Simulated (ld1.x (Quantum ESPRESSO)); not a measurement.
PBE ultrasoft dataset for O (Z = 8), scalar-relativistic all-electron reference.

- Element: O
- Generator: ld1.x (Quantum ESPRESSO) 7.5
- Type: ultrasoft
- Functional: PBE
- Relativity: scalar-relativistic
- Frozen core: [He]
- Valence charge: 6
- Reference configuration: 2s2 2p4
- Partial waves: 2s (bound): rcut 0.50, rcutus 0.60 bohr; 2s channel at -0.4 Ry: rcut 0.50, rcutus 0.60 bohr; 2p (bound): rcut 1.00, rcutus 1.35 bohr; 2p channel at 1.75 Ry: rcut 1.00, rcutus 1.35 bohr; 3d channel at 0.45 Ry: rcut 1.00, rcutus 1.35 bohr; 3d channel at 1.45 Ry: rcut 1.00, rcutus 1.35 bohr
- Local potential: all-electron potential smoothed inside 0.45 bohr (lloc = -1)
- Core correction: a·sin(br)/r model core, default radius (core density twice the valence density)
- Augmentation charge: built from norm-conserving waves at rcut, not smoothed further

All-electron outer shells of the reference configuration (PBE, scalar-relativistic, ld1.x):

| shell | level (eV) | outermost node (bohr) | outermost maximum (bohr) |
| --- | --- | --- | --- |
| 1s | -514.70 | – | 0.13 |
| 2s | -23.96 | 0.28 | 0.87 |
| 2p | -9.03 | – | 0.82 |

Problem. Is a potential produced?

Solution. No. ld1.x (Quantum ESPRESSO) 7.5 stopped with "run_pseudo: Errors in PS-KS equation": the pseudo-atom solver did not find the valence states with the expected number of nodes, which is the usual sign of a ghost state. Before that it printed "Warning: n=1, l=0 expected 0 nodes, found 1".

Time and hardware: the run behind this lasted 0.59 s of wall time on one thread (processor not recorded).
